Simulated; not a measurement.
Basis sets compared for Mo(OMe)5 (C₅H₁₅MoO₅). Charge 0, multiplicity 2. Geometry r2SCAN-D4/def2-SVP. The program on 4 threads of Arm Neoverse V1 on a shared host; times are rough, and most runs start from earlier orbitals.

```xyz
26

Mo    0.1342   -0.0459    0.2017
O    -1.5545    0.2965   -0.6919
C    -2.5439   -0.5740   -1.1645
H    -2.1231   -1.5715   -1.3882
H    -3.0097   -0.1626   -2.0787
H    -3.3449   -0.7016   -0.4103
O     1.9051   -0.4321    0.8495
C     2.9683    0.4445    1.0902
H     3.0045    1.2388    0.3201
H     3.9260   -0.1057    1.0860
H     2.8564    0.9301    2.0791
O     0.0173   -1.8090   -0.4636
C     0.9565   -2.8643   -0.4387
H     1.8696   -2.5763    0.1070
H     1.2202   -3.1407   -1.4742
H     0.4977   -3.7417    0.0488
O    -0.5875    0.3272    1.8755
C    -1.8071    0.8805    2.3069
H    -1.6120    1.8046    2.8764
H    -2.3216    0.1631    2.9681
H    -2.4534    1.1156    1.4428
O     0.9100    1.3026   -0.8654
C     0.3714    2.1348   -1.8679
H     0.8676    1.9176   -2.8297
H     0.5684    3.1888   -1.6067
H    -0.7156    1.9806   -1.9723
```

In the def2 sets Mo takes a core potential; there is no spin–orbit coupling. No other spin state of charge 0 was run.

Binding counts from free atoms (Mo septet, O triplet, C triplet, H doublet) in the same basis, without a counterpoise term.

```
           level  functions  energy (Eh)  HOMO (eV)  LUMO (eV)  binding per atom (eV)  wall time
 PBE-D4/def2-SVP        246    -642.9415      -3.58      -2.68                   4.22       11 s
PBE0-D4/def2-SVP        246    -642.9012      -5.58      -2.16                   4.07       17 s
```

Task: Estimate the rows for PBE-D4/def2-TZVP, PBE0-D4/def2-TZVP.

Result: 
| level | functions | energy (Eh) | HOMO (eV) | LUMO (eV) | binding per atom (eV) | wall time |
| --- | --- | --- | --- | --- | --- | --- |
| PBE-D4/def2-TZVP | 440 | -643.6229 | -3.75 | -2.84 | 4.16 | 21 s |
| PBE0-D4/def2-TZVP | 440 | -643.5763 | -5.66 | -2.25 | 4.02 | 42 s |
